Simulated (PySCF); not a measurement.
An unknown gives this computed stick spectrum. Method: TDDFT CAM-B3LYP/def2-SVPD, vertical, gas phase, core orbitals frozen in the response (PySCF). Geometries: PBE0-D3(BJ)/def2-SVP, one conformer each. Atoms past krypton carry core potentials; spin–orbit coupling is left out.

```json
{"state": "S1", "E (eV)": "7.57", "f": "0.020"}
{"state": "S2", "E (eV)": "8.01", "f": "0.080"}
{"state": "S3", "E (eV)": "8.03", "f": "0.066"}
{"state": "S4", "E (eV)": "8.33", "f": "0.035"}
{"state": "S5", "E (eV)": "8.58", "f": "0.013"}
{"state": "S6", "E (eV)": "8.62", "f": "0.0025"}
{"state": "S7", "E (eV)": "8.92", "f": "0.030"}
{"state": "S8", "E (eV)": "8.98", "f": "0.0009"}
{"state": "S9", "E (eV)": "9.07", "f": "0.020"}
{"state": "S10", "E (eV)": "9.09", "f": "0.011"}
```

Triplets computed (Tamm–Dancoff): 7.41, 7.81, 7.84, 8.15 eV.

Question: Which candidate is it?
A. `[CH2]([In]([CH2]C)[CH2]C)[SiH3]`
B. `CC[Si](C)(C)C`
C. `[SiH3]SCC[Se]C`

Answer: B. Its S1, at 7.57 eV, is the highest among the candidates; the nearest of the others has S1 at 4.67 eV. S1 is HOMO→LUMO (87%). Löwdin shares by element: HOMO carbon 45% or more, silicon 18%, hydrogen 6% or more (atoms not listed hold the other 31%); LUMO carbon 24% or more, silicon 15% (atoms not listed hold the other 62%). At the same level the other candidates give, for their lowest levels:
- `C[CH2][In]([CH2]C)[CH2][SiH3]`: 4.34 eV (f 0.001); 4.55 eV (f 0.003); 5.66 eV (f 0.136); 5.80 eV (f 0.119); 6.69 eV (f 0.005); T1 4.11 eV; HOMO -7.95, LUMO -0.29 eV
- `C[Se]CCS[SiH3]`: 4.67 eV (f 0.000); 5.45 eV (f 0.007); 5.60 eV (f 0.055); 5.78 eV (f 0.005); 6.04 eV (f 0.002); T1 4.24 eV; HOMO -7.35, LUMO 0.67 eV

Run times: 3 timed runs behind this (TDDFT CAM-B3LYP/def2-SVPD; inputs of 16 to 22 atoms) took 2.7 to 4.7 min of wall time each, on one thread of AMD EPYC or Intel Xeon at 2.5 GHz (where recorded). Some hosts were shared with other jobs.
